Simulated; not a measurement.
Reactions of `[BH2][AlH][CH3]`.

Gas-phase electronic energies from the program, PBE0-D4/def2-TZVP geometries. CCSD(T)/CBS adds triple-zeta CCSD(T) − MP2 to the extrapolated MP2 energy (def2 sets, frozen cores). This one scheme is used for every species. For Ge outer-core shells are correlated without core-valence functions, which leaves a few kJ/mol of doubt a bond. Scalar relativity is left out up to krypton. One conformer a species, not always the lowest.

Task: Order these by ΔE at CCSD(T)/CBS, lowest first. (Best estimate.)
A. `[BH2][AlH][CH3]` + `BO` → `B[O][AlH][BH2]` + CH₄
B. `[BH2][AlH][CH3]` + `BOC(C)F` → `B[O][AlH][BH2]` + `CC(C)F`
C. `[BH2][AlH][CH3]` + `CBN` → `CB[NH][AlH][CH3]` + BH₃
D. `[BH2][AlH][CH3]` + `C=C(Cl)C(C)O` → `[CH3][AlH][BH]O` + `C=C(Cl)CC`
E. `[BH2][AlH][CH3]` + `C[CH]([GeH3])C#N` → `[CH3][AlH][C]#N` + `B[CH](C)[GeH3]`
F. `[BH2][AlH][CH3]` + H₂ → `[BH2][AlH2]` + CH₄

Result: D (-2.16 eV), B (-1.66 eV), A (-1.53 eV), E (-1.44 eV), C (-1.14 eV), F (-0.26 eV).

Largest T1 diagnostic: 0.014, for `BO`.

Wall times of runs on species here: PBE0-D4/def2-TZVP vibrational analysis (13 runs), 0.15 s to 2.9 min each. They ran on 2 to 4 threads of various AMD EPYC, Arm Neoverse and Intel Xeon processors (where recorded). Some shared hosts; development build.
